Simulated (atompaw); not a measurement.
Pseudopotential generation for potassium (K): PAW (atompaw), PBE, scalar-relativistic.

atompaw 4.2.0.5 input, output lines left out:

```
K 19
GGA-PBE scalarrelativistic loggrid 1500 logderivrange -4 5 226
4 4 3 0 0 0
4 0 0.5
4 1 0
3 2 0
0 0 0
c
c
c
v
c
v
v
v
2
3.00 2.20 2.65 2.25
y
2.95
n
n
y
3.6
n
custom polynom vanderbiltortho besselshape
bessel
3.00
3.00
1.70
2.30
3.00
3.00
```

All-electron outer shells of the reference configuration (PBE, scalar-relativistic, ld1.x):

| shell | level (eV) | outermost node (bohr) | outermost maximum (bohr) |
| --- | --- | --- | --- |
| 3s | -38.16 | 0.48 | 1.08 |
| 3p | -21.62 | 0.45 | 1.15 |
| 4s | -4.28 | 1.58 | 3.78 |
| 4p | -2.39 | 1.85 | 5.11 |
| 3d | -1.53 | – | 2.98 |

Problem. Estimate the cutoffs (Ry, on a coarse ladder) from which the occupation-weighted sum of valence levels, in a spherical-Bessel basis at the reference potential, stays within 10 and 1 mRy of its value at 400 Ry.

Solution. 25 Ry and 40 Ry.

Problem. What does a ghost test show?

Solution. No extra level below or beside the all-electron valence levels (s, p, d, f tested).

Problem. Is the overlap operator S = 1 + Σ q|β⟩⟨β| positive definite (Bessel basis up to 400 Ry)?

Solution. Yes: its lowest eigenvalue is 0.17 (s channel).

Problem. Which valence shell sets the plane-wave cutoff?

Solution. 3p: its level needs 25 Ry to come within 1 mRy, against 6 Ry for 4s.

The atompaw run behind this needed 8.2 s on one thread (processor not recorded).
